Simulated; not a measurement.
Reactions of CH7BGaN (`C[B](N)[GaH2]`).

Isolated molecules relaxed with PBE0-D4/def2-TZVP; ΔE leaves out vibrations. CBS: MP2 limit from def2 TZ/QZ plus the TZ coupled-cluster correction, frozen cores. This one scheme is used for every species. Elements past krypton have def2 core potentials. For Ga, Ge, Te outer-core shells are correlated without core-valence functions, which leaves a few kJ/mol of doubt a bond. Scalar relativity is left out up to krypton. Each species was taken in one conformer, which may not be the lowest.

Problem. Order these by ΔE at CCSD(T)/CBS, lowest first. (Estimate.)
A. `C[B](N)[GaH2]` + `C[S][ZnH]` → `[ZnH][S][GaH2]` + `CB(C)N`
B. `C[B](N)[GaH2]` + H₂Te → `C[B]([GaH2])[TeH]` + NH₃
C. `C[B](N)[GaH2]` + `[F][GeH3]` → `[F][GeH2][GaH2]` + `CBN`
D. `C[B](N)[GaH2]` + H₂ → `C[BH][GaH2]` + NH₃
E. `C[B](N)[GaH2]` + HCl → `[Cl][GaH2]` + `CBN`
F. `C[B](N)[GaH2]` + `BNC(C)=O` → `BNB(C)N` + `C[C](=O)[GaH2]`
G. `C[B](N)[GaH2]` + CH₃SH → `C[S][GaH2]` + `CBN`
H. `C[B](N)[GaH2]` + H₂ → `CBN` + `[GaH3]`

Solution. A (-207.5 kJ/mol), E (-150.5 kJ/mol), G (-122.9 kJ/mol), F (-74.3 kJ/mol), C (-52.7 kJ/mol), H (-35.2 kJ/mol), B (+42.6 kJ/mol), D (+115.1 kJ/mol).

Largest T1 diagnostic: 0.017, for `C[C](=O)[GaH2]`.

Wall-clock times of runs on species here (2 to 13 atoms): PBE0-D4/def2-TZVP relaxation (20 runs), 0.15 s to 2.7 min each; PBE0-D4/def2-TZVP vibrational analysis (18 runs), 0.15 s to 5.3 min each. They ran on 2 to 4 threads of various AMD EPYC, Arm Neoverse and Intel Xeon processors (where recorded). Some hosts were shared, so the times are rough. The program was a development build.
